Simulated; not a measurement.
Ne4+, 6 electrons, occupied as [He] 2s2 2p2 (the NIST ground configuration).

Calculated with a radial shooting solver on a logarithmic mesh with Libxc functionals: scalar-relativistic Kohn-Sham, SCAN, spin-unpolarised, spherical densities, finite nucleus; meta-GGA in the generalised Kohn-Sham scheme; Fermi nuclear charge, rms radius 3.0055 fm.

Energy parts (eV):
total: -3282.927
kinetic: 3285.679
electron-nucleus: -7280.355
Hartree: 969.537
exchange-correlation: -257.787

Orbitals (lengths in bohr, moments of r in powers of bohr; r(max) is where P^2 peaks):
orbital  occ.  eigenvalue (eV)     <r^4>  r(max)
1s          2        -959.9477  0.002898  0.1026
2s          2        -132.9148    0.8217  0.6301
2p          2        -109.2419    0.7729  0.5428

The highest occupied level is 2p at -109.24 eV. The density falls to 0.001 e/bohr^3 at r = 2.00 bohr. For comparison, the ionisation energy in NIST's Atomic Spectra Database is 126.25 eV (measured). In exact Kohn-Sham theory the highest level is minus the ionisation energy, but local and semilocal functionals leave it too shallow, through self-interaction and a potential that decays too fast; potentials with the right tail come closer.

Beside tabulated values, note that spin-unpolarised runs miss the spin-polarisation part of the exchange energy of open shells.

Cost: the run behind this took 0.04 s of wall time on one thread (processor not recorded).
